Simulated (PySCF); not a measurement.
From a computed spectrum to the compound

A species of 7 atoms with charge 1 has these harmonic modes (PBE, small Gaussian bases with core potentials, PySCF 2.14.0):

```json
{"cm⁻¹": "41", "km/mol": "9.5", "symmetry": "a1"}
{"cm⁻¹": "45", "km/mol": "2.6", "symmetry": "e"}
{"cm⁻¹": "45", "km/mol": "2.6", "symmetry": "e"}
{"cm⁻¹": "130", "km/mol": "0.3", "symmetry": "e"}
{"cm⁻¹": "130", "km/mol": "0.3", "symmetry": "e"}
{"cm⁻¹": "142", "km/mol": "0.0", "symmetry": "a2"}
{"cm⁻¹": "177", "km/mol": "6.1", "symmetry": "a1"}
{"cm⁻¹": "191", "km/mol": "0.2", "symmetry": "e"}
{"cm⁻¹": "191", "km/mol": "0.2", "symmetry": "e"}
{"cm⁻¹": "416", "km/mol": "12.7", "symmetry": "a1"}
{"cm⁻¹": "422", "km/mol": "86.5", "symmetry": "e"}
{"cm⁻¹": "422", "km/mol": "86.5", "symmetry": "e"}
{"cm⁻¹": "2128", "km/mol": "436.6", "symmetry": "e"}
{"cm⁻¹": "2128", "km/mol": "436.6", "symmetry": "e"}
{"cm⁻¹": "2143", "km/mol": "74.4", "symmetry": "a1"}
```

(1) Which species is it, and in which structure?

Results:

(1) [Ce(CN)3]+ (singlet):
```xyz
7

Ce    0.0000    0.0000   -0.4277
C     2.0833    0.0000    0.4832
N     3.1462    0.0000    1.0103
C    -1.0417    1.8042    0.4832
N    -1.5731    2.7246    1.0103
C    -1.0417   -1.8042    0.4832
N    -1.5731   -2.7247    1.0103
```
Ideal gas at 298.15 K and 1 bar: S = 430.4 J/(mol K), Cp = 123.5 J/(mol K), H − H(0 K) = 28.8 kJ/mol (rigid rotor, harmonic modes, spin degeneracy alone; the modes under 60 cm⁻¹ make these uncertain). 
 Other answers can fit too; this one was computed.

The PySCF run behind this (7 atoms in its input) took 61 s of wall time on 2 threads of Arm Neoverse V2. The host was shared with other jobs.
